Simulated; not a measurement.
Consider the redistribution: `O=C(O)C[SiH2]F` + `FC1O[SiH2][SiH2]1` → `O=C(O)C[SiH3]` + `FC1(F)O[SiH2][SiH2]1`.

Calculated with an electronic-structure code (gas phase, PBE0-D4/def2-TZVP geometries, no zero-point term in ΔE). CBS: MP2 limit from def2 TZ/QZ plus the TZ coupled-cluster correction, frozen cores. One conformer a species, not always the lowest.

```csv
species,SCS-MP2/def2-QZVPP energy (Eh)
`O=C(O)C[SiH2]F`,-618.26158
`FC1O[SiH2][SiH2]1`,-794.04244
`O=C(O)C[SiH3]`,-519.02600
`FC1(F)O[SiH2][SiH2]1`,-893.21230
```

**Question.** Work out ΔE.

**Answer.** ΔE = (-519.02600) + (-893.21230) − (-618.26158) − (-794.04244) = 0.06572 Eh = +172.5 kJ/mol. CCSD(T)/CBS gives +165.8 kJ/mol.

Largest T1 diagnostic among the species: 0.014.

From PBE to PBE0 (25 % exact exchange), in def2-TZVPP and without D4, ΔE moves by +4.5 kJ/mol.

Wall-clock times of runs on species here: CCSD(T)/def2-TZVPP single point (4 runs), 80 s to 8 min each. They ran on 4 threads of various Arm Neoverse and Intel Xeon processors. Shared hosts; development build.
